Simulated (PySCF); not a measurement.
**Peak assignment**

Numbering as in the mapped SMILES `[CH3:1][Si@H:2]1[O:3][CH2:4][C:5](=[O:6])[O:7][SiH2:8]1`. Hydrogens are named by the atom that carries them. Ha(C4), Ha(Si8) are cis to C1 on the ring; Hb(C4), Hb(Si8) are trans to C1 on the ring.

- σ from GIAO-PBE0/pcSseg-1
- GFN2-xTB structure
- run in PySCF
- rapidly exchanging positions averaged, single conformer, no solvent model, relativity neglected

δ = σ(ref) − σ, references computed at the same level: 13C (σ = 186.93 ppm), 1H (σ = 31.72 ppm) vs TMS.

Problem. Assign these signals to the numbered atoms. 13C{1H} NMR (computed): δ 168.0, 67.8, -1.3.

Solution. 
| δ (ppm) | atoms | environment | reason |
| --- | --- | --- | --- |
| 168.0 | C5 | carbonyl carbon | – |
| 67.8 | C4 | sp3 CH2 bonded to O, α to a carbonyl | pulled downfield by the heteroatom |
| -1.3 | C1 | methyl carbon bonded to Si | an electropositive neighbour leaves it electron-rich and shielded |

Problem. Assign these signals to the numbered atoms. 1H NMR (500 MHz, computed): δ 5.76 (m, 1H), 5.75 (m, 1H), 5.51 (m, 1H), 4.65 (m, 1H), 4.32 (m, 1H), 0.47 (d, 3H).

Solution. 
```tsv
δ (ppm)	atoms	environment	reason
5.76	Ha(Si8)	hydrogen on a silicon bonded to O, Si, in a 6-membered ring	–
5.75	Hb(Si8)	hydrogen on a silicon bonded to O, Si, in a 6-membered ring	–
5.51	H(Si2)	hydrogen on a silicon bonded to C, O, Si, in a 6-membered ring	–
4.65	Ha(C4)	hydrogen on an sp3 CH2 bonded to O, α to a carbonyl	its carbon carries O, an electronegative neighbour
4.32	Hb(C4)	hydrogen on an sp3 CH2 bonded to O, α to a carbonyl	–
0.47	H(C1)	hydrogen on a methyl carbon bonded to Si	an electropositive neighbour shields it, as in TMS itself
```

Ha(Si8) and Hb(Si8) lie closer than the usual error of such a calculation, so a measured spectrum could show them in the other order.

Shifts are as computed. Against solution values, carbons near 30 ppm lie about +3 ppm off and those near 130 ppm about +5 ppm. Of 1309 compounds with measured shifts, 239 miss one by over three times the rms of a fit or turn the order of signals round; such compounds aren't used in these exercises. No couplings were computed; multiplicities are counted from neighbouring protons, with m where these are inequivalent, close in shift, in a saturated or five-membered ring or joined by F or P, and br s for small geminal =CH2 splittings.

Cost: the PBE0/pcSseg-1 NMR shielding run behind this (16 atoms in its input) needed 71 s on one thread of Arm Neoverse N1, with a peak memory of 0.84 GiB. The host was shared with other jobs.
